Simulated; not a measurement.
Consider the ligand exchange at a Ge–N bond: `[NH2][GeH2][CH2][SiH3]` + H₂S → `[SiH3][CH2][GeH2][SH]` + NH₃.

Calculated with an electronic-structure code (gas phase, PBE0-D4/def2-TZVP geometries, no zero-point term in ΔE). CCSD(T)/CBS is the MP2 limit (def2-TZVPP, def2-QZVPP) plus CCSD(T) − MP2 in def2-TZVPP, frozen cores. This one scheme is used for every species. DFT in def2-TZVPP. B3LYP here is the variant with VWN-RPA as its local correlation; programs differ in this. For Ge outer-core shells are correlated without core-valence functions, which leaves a few kJ/mol of doubt a bond. Scalar relativity is left out up to krypton. One conformer a species, not always the lowest.

| level | ΔE (kJ/mol) | difference from CCSD(T)/CBS |
| --- | --- | --- |
| PBE-D4 | -53.1 | -5.7 |
| r2SCAN-D4 | -50.2 | -2.8 |
| PBE0-D4 | -52.8 | -5.4 |
| B3LYP-D4 | -48.4 | -1.0 |
| ωB97X-V | -45.1 | 2.3 |
| ωB97M-V | -46.8 | 0.6 |
| B2PLYP | -45.4 | 2.0 |
| PBE | -51.5 | -4.1 |
| r2SCAN | -49.8 | -2.4 |
| PBE0 | -51.2 | -3.8 |
| B3LYP | -45.6 | 1.8 |
| HF/def2-TZVPP | -41.2 | 6.2 |
| MP2/def2-TZVPP | -47.1 | 0.3 |
| SCS-MP2/def2-TZVPP | -43.4 | 4.0 |
| CCSD/def2-TZVPP | -42.4 | 5.0 |
| CCSD(T)/def2-TZVPP | -43.8 | 3.6 |
| HF/def2-QZVPP | -40.9 | 6.5 |
| MP2/def2-QZVPP | -49.1 | -1.7 |
| SCS-MP2/def2-QZVPP | -45.3 | 2.1 |
| HF/CBS(def2) | -40.9 | 6.5 |
| MP2/CBS(def2) | -50.7 | -3.3 |
| CCSD/CBS(def2) | -46.0 | 1.4 |
| CCSD(T)/CBS | -47.4 | 0 |

Largest T1 diagnostic among the species: 0.011.

CCSD(T)/CBS has its own doubt, a few kJ/mol and more with outer-core shells, so smaller differences from it don't rank the levels.

Wall times of runs on species here (3 to 13 atoms): B97M-V/def2-TZVPP single point (2 runs), 0.55 to 1.2 s each on 2 threads; B3LYP-D4/def2-TZVPP single point (4 runs), 0.25 to 7 s each on 2 to 4 threads; wB97M-V/def2-TZVPP single point (4 runs), 0.7 to 16 s each on 2 to 4 threads; CCSD(T)/def2-TZVPP single point (4 runs), 0.3 s to 5.2 min each on 2 to 4 threads. They ran on various AMD EPYC and Arm Neoverse processors (where recorded). Some hosts were shared with other jobs. The program was a development build.
